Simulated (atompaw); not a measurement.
# PBE PAW (atompaw) dataset for Au (Z = 79), scalar-relativistic all-electron reference.

Au, PAW, made with atompaw 4.2.0.5 (PBE, scalar-relativistic). Core [Kr] 4d10 4f14, reference 5s2 5p6 5d10 6s1 6p0. Waves: 5s (bound): rc 1.05 bohr; 6s (bound): rc 1.45 bohr; 5p (bound): rc 1.70 bohr; 6p (bound, empty): rc 1.70 bohr; 5d (bound): rc 1.70 bohr; 5d channel at 0.05 Ry: rc 1.70 bohr. Local part: bessel scheme, radius 1.60 bohr. Core correction: smooth core density matched at 1.30 bohr. Augmentation charge: sinc compensation charge, radius 1.55 bohr; PAW radius 1.70 bohr; waves and projectors: custom rrkj vanderbiltortho.

Estimate the cutoffs (Ry, on a coarse ladder) from which the occupation-weighted sum of valence levels, in a spherical-Bessel basis at the reference potential, stays within 10 and 1 mRy of its value at 400 Ry.

50 Ry and 120 Ry.

What does a ghost test show?

No extra level below or beside the all-electron valence levels (s, p, d, f tested).

Is the overlap operator S = 1 + Σ q|β⟩⟨β| positive definite (Bessel basis up to 400 Ry)?

Barely: its lowest eigenvalue is 0.009 (s channel).

Time and hardware: the atompaw run behind this took 23 s of wall time on one thread (processor not recorded).
